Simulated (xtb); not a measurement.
C2H6N, doublet, geometry from GFN2-xTB; GFN2-xTB (xtb).

This input is right and runs as meant.

xtb was given this input:
```
$ xtb mol.xyz --gfn 2 --chrg 0 --uhf 1 --json

# file mol.xyz
9

C     -0.10972354    -0.15634997     1.26440068
N      0.10982201     0.48479466     0.05186353
C     -0.00538562    -0.28027714    -1.16365005
H      0.06635704     0.43135103     2.14529827
H     -0.90801326    -0.87495642     1.27945416
H      0.91108639     1.10326556     0.06436137
H      0.81807734    -0.99357777    -1.30516267
H     -0.02617055     0.40042004    -2.01496601
H     -0.93943611    -0.84030228    -1.13653354
```

It converges to -10.17275 Eh.

Edit:
```diff
-$ xtb mol.xyz --gfn 2 --chrg 0 --uhf 1 --json
+$ xtb mol.xyz --gfn 2 --chrg 0 --uhf 1 --iterations 3 --json
```

Problem. What does the program do after this edit?

Solution. --iterations 3 is too few SCF cycles. The run doesn't converge: `-1- scf: Self consistent charge iterator did not converge`.

Edit:
```diff
 9
-
```

Problem. What happens when this is run?

Solution. The XYZ file lacks its comment line. The program stops before any SCF cycle: `-1- Error: Atom number missmatch in xyz file`.

Edit:
```diff
-C     -0.10972354    -0.15634997     1.26440068
-N      0.10982201     0.48479466     0.05186353
-C     -0.00538562    -0.28027714    -1.16365005
-H      0.06635704     0.43135103     2.14529827
-H     -0.90801326    -0.87495642     1.27945416
-H      0.91108639     1.10326556     0.06436137
-H      0.81807734    -0.99357777    -1.30516267
-H     -0.02617055     0.40042004    -2.01496601
-H     -0.93943611    -0.84030228    -1.13653354
+C    -0.20734744   -0.29545862    2.38937100
+N     0.20753352    0.91612913    0.09800787
+C    -0.01017735   -0.52964703   -2.19897990
+H     0.12539663    0.81513531    4.05402619
+H    -1.71589638   -1.65342800    2.41781795
+H     1.72170375    2.08486975    0.12162536
+H     1.54594212   -1.87758987   -2.46639999
+H    -0.04945517    0.75668421   -3.80773391
+H    -1.77527696   -1.58794117   -2.14773712
```

Problem. What does the program do after this edit?

Solution. Coordinates in bohr were typed where the program reads ångström. The run ends without an error, but with the wrong result: -9.06735 Eh against -10.17275 Eh for the correct input (693.7 kcal/mol). Signs: gap 0.14 eV in place of 8.28 eV; gradient norm 0.145 Eh/bohr in place of 0.000 Eh/bohr.

Edit:
```diff
-$ xtb mol.xyz --gfn 2 --chrg 0 --uhf 1 --json
+$ xtb mol.xyz --gfn 2 --chrg 0 --uhf 2 --json
```

Problem. What does the program do after this edit?

Solution. --uhf was given the multiplicity, not the number of unpaired electrons. The program accepts it and gives the same energy as the correct input, -10.17275 Eh, so here the slip does no harm.
